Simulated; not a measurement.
input.yaml

```yaml
crystal:
  periodic: [false, false, false]
  atoms:
    - { symbol: B, position_ang: [0.0, 0.0, 0.0] }
    - { symbol: "N", position_ang: [0.0, 0.0, 1.9] }
    - { symbol: H, position_ang: [-0.877, -0.2713, 2.43] }
    - { symbol: H, position_ang: [0.877, 0.2713, 2.43] }
    - { symbol: O, position_ang: [1.2211, 0.0, -0.705] }
    - { symbol: H, position_ang: [1.5209, -0.9519, -0.8599] }
    - { symbol: Cl, position_ang: [-1.6108, 0.0, -0.93] }
    - { symbol: H, position_ang: [-0.4335, 1.3459, 0.4698] }
    - { symbol: H, position_ang: [-0.3569, 1.1079, 1.3606] }
basis:
  gaussian: { orbitals: "6-31G*" }
hamiltonian:
  xc: pbe
  dispersion: d4
relax:
  f_tol: 0.15
  max_steps: 25
  restrain:
    - { distance: [0, 7], at: 1.19, k: 30.0 }
    - { distance: [8, 1], at: 1.06, k: 30.0 }
    - { distance: [0, 1], at: 2.75, k: 30.0 }
    - { distance: [8, 7], at: 1.86, k: 30.0 }
```

Launched with:

```bash
$ dft run input.yaml --threads 1 --pin off --max-ram 2048MiB --backend cpu --events-out ev --progress --plain --runs-dir out
```

Hardware: 1 thread of Arm Neoverse V2, with other jobs on the host.

Task: Roughly how long does this run take, and how much memory?

Result: 28 s, with a peak of 0.15 GiB, for 10 ionic steps.
